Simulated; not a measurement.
Someone meant to run R2SCAN/6-31G** in the program on C2HCl3, charge +1, doublet, geometry from GFN2-xTB (a state made from the parent by changing its charge; the spin is typed, not shown lowest).

Input for the program:
Input:
```yaml
crystal:
  periodic: [false, false, false]
  atoms:
    - {symbol: Cl, position_ang: [2.15148935, 0.62998113, -0.02558626]}
    - {symbol: C, position_ang: [0.98845082, -0.54508665, -0.03437003]}
    - {symbol: C, position_ang: [-0.37410702, -0.27292460, 0.00002144]}
    - {symbol: Cl, position_ang: [-0.97112034, 1.30174215, 0.05453144]}
    - {symbol: Cl, position_ang: [-1.47493071, -1.55003980, -0.01276133]}
    - {symbol: H, position_ang: [1.32148615, -1.58055169, -0.06903390]}
basis:
  gaussian:
    orbitals: 6-31G__.json
hamiltonian:
  xc: r2can
total_charge: 1
magnetization: {spin_polarized: true, initial_magnetization: 1}
```
The basis file holds 6-31G** in the JSON format of the Basis Set Exchange.

Output, abridged:

```
Error: YAML parse error: error: line 14 column 7: hamiltonian.xc: unknown variant `r2can`, expected one of `lda`, `lda-pw`, `pw92`, `pbe`, `pbesol`, `rpbe`, `revpbe`, `blyp`, `pbe0`, `revpbe0`, `b3lyp`, `b3lyp5`, `hse06`, `wpbeh`, `hiss`, `lc_wpbe`, `cam_b3lyp`, `hf`, `r2scan`, `r2scanh`, `r2scan0`, `r2scan50`
  --> <input>:14:7
   |
12 |     orbitals: 6-31G__.json
13 | hamiltonian:
14 |   xc: r2can
   |       ^ hamiltonian.xc: unknown variant `r2can`, expected one of `lda`, `lda-pw`, `pw92`, `pbe`, `pbesol`, `rpbe`, `revpbe`, `blyp`, `pbe0`, `revpbe0`, `b3lyp`, `b3lyp5`, `hse06`, `wpbeh`, `hiss`, `lc_wpbe`, `cam_b3lyp`, `hf`, `r2scan`, `r2scanh`, `r2scan0`, `r2scan50`
15 | total_charge: 1
16 | magnetization: {spin_polarized: true, initial_magnetization: 1}
   |
```

Task: What went wrong, and how is it mended?

Result: The functional is misspelt as r2can. The program stops before any SCF cycle: `Error: YAML parse error: error: line 14 column 7: hamiltonian.xc: unknown variant 'r2can', expected one of 'lda', 'lda-pw', 'pw92', 'pbe', 'pbesol', 'rpbe', 'revpbe', 'blyp', 'pbe0', 'revpbe0', 'b3lyp', 'b3lyp5', 'hse06', 'wpbeh', 'hiss', 'lc_wpbe', 'cam_b3lyp`. Mend: type r2scan.
Input:
```diff
 hamiltonian:
-  xc: r2can
+  xc: r2scan
 total_charge: 1
```
The mended run converges to -1456.86152 Eh.
